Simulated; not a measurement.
Values are calculated unless marked as measured or tabulated.
All-electron atom: Ge+ in [Ar] 3d10 4s2 4p1. Level of theory: scalar-relativistic Kohn-Sham, BLYP, spin-unpolarised, spherical densities, point nucleus (a radial shooting solver on a logarithmic mesh with Libxc functionals).

X-ray form factor f0, the Fourier transform of the density (f0(0) = 31):

sin(theta)/lambda (1/angstrom)  f0 (electrons)
0.05                                    30.498
0.1                                     29.182
0.15                                    27.443
0.2                                     25.601
0.25                                    23.810
0.3                                     22.112
0.4                                     18.975
0.5                                     16.173
0.6                                     13.753
0.8                                     10.179
1                                        8.056
1.25                                     6.623
1.5                                      5.768
2                                        4.435

Run time: the calculation behind this needed 0.13 s (wall time) on one thread (processor not recorded).
